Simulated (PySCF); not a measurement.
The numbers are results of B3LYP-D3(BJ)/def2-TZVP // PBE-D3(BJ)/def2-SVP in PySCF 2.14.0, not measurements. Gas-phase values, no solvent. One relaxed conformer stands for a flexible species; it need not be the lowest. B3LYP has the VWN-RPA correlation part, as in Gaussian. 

Reference species: [Y(CH3)2(Br)] (neutral, multiplicity 1).

| Quantity | Value |
|---|---|
| mean distance from the central atom to its bonded neighbours | 2.420 Å |
| charge on the central atom (Mulliken) | 1.32 e |
| LUMO | -2.48 eV |
| HOMO–LUMO gap | 4.13 eV |

Changed species: [Y(CH3)3] (0 of 3 CH3 replaced by Br; the reference has 1 of 3 CH3 replaced by Br).

Task: Predict the effect on the mean distance from the central atom to its bonded neighbours, charge on the central atom (Mulliken), LUMO and HOMO–LUMO gap.

Result: the mean distance from the central atom to its bonded neighbours falls by 0.086 Å, to 2.334 Å; the charge on the central atom (Mulliken) rises by 0.07 e, to 1.39 e; the LUMO rises by 0.40 eV, to -2.08 eV; the HOMO–LUMO gap falls by 0.08 eV, to 4.05 eV.
